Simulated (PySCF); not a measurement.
A side-by-side comparison of computed properties.

First species: C4H6O3S.
SMILES with atom numbers: `[CH:1]#[C:2][CH2:3][S:4](=[O:5])(=[O:6])[O:7][CH3:8]` (hydrogens: H9 on C1; H10, H11 on C3; H12, H13, H14 on C8)

Geometry (GFN2-xTB, Å), atoms numbered from 1 in this order:
```
atom  x, y, z in Å
C1     2.574   -0.758    0.288
C2     1.762    0.046    0.647
C3     0.761    0.984    1.047
S4    -0.504    1.081   -0.270
O5    -1.697    1.615    0.317
O6     0.048    1.706   -1.421
O7    -0.748   -0.458   -0.652
C8    -1.565   -1.214    0.218
H9     3.296   -1.454   -0.020
H10    0.238    0.685    1.951
H11    1.159    1.990    1.148
H12   -0.951   -1.706    0.977
H13   -2.295   -0.554    0.692
H14   -2.077   -1.963   -0.384
```

Second species: C₆H₁₆N₂Si.
SMILES: `C(/C(C)C)=N/N(CC)[SiH3]`

Levels: PBE0/pcSseg-1 for dipole moment, HOMO energy, LUMO energy and HOMO–LUMO gap; GFN2-xTB for rotational constant A and rotational constant C. Geometries: GFN2-xTB. All species are isolated and taken at one optimised geometry, non-relativistic unless stated; the electronic structure was computed with PySCF and density fitting.

The conformers computed, where there is a choice (atom-mapped SMILES and torsion angles):
- `[CH:1]#[C:2][CH2:3][S:4](=[O:5])(=[O:6])[O:7][CH3:8]`: C2–C3–S4–O5 159°, C3–S4–O7–C8 78°
- `[CH3:1][CH2:2][N:3]([SiH3:4])/[N:5]=[CH:6]\[CH:7]([CH3:8])[CH3:9]`: C1–C2–N3–Si4 -83°, C2–N3–N5–C6 -171°, N5–C6–C7–C8 -103°

(1) Which of the two has the higher rotational constant C, and by how much?

(2) Which has the higher HOMO–LUMO gap?

(3) Which has the higher dipole moment?

(4) Which has the higher LUMO energy?

(5) Which of the two has the higher HOMO energy, and by how much?

(6) Which has the higher rotational constant A?

Answers

(1) The first: 1.285 GHz against 0.666 GHz, a difference of 0.619 GHz.

(2) The first: 8.28 eV against 6.57 eV, a difference of 1.71 eV.

(3) The first: 4.44 D against 1.09 D, a difference of 3.35 D.

(4) The second: 0.47 eV against -0.01 eV, a difference of 0.48 eV.

(5) The second: -6.10 eV against -8.29 eV, a difference of 2.19 eV.

(6) The first: 2.559 GHz against 2.203 GHz, a difference of 0.356 GHz.

On the first: The dipole equals about 14.8 × 10⁻³⁰ C·m (1 D = 3.33564 × 10⁻³⁰ C·m).

On the second: The dipole equals about 3.6 × 10⁻³⁰ C·m (1 D = 3.33564 × 10⁻³⁰ C·m). A dipole of 1.09 D is allowed in C1, and pure rotational transitions are dipole-allowed.

Timing: of two timed runs behind this (PBE0/pcSseg-1 NMR shielding; inputs of 14 to 25 atoms), the shorter needed 20 s of wall time and the longer 66 s, on one thread of Arm Neoverse V1 (where recorded). Some hosts were shared with other jobs, which can slow a run.
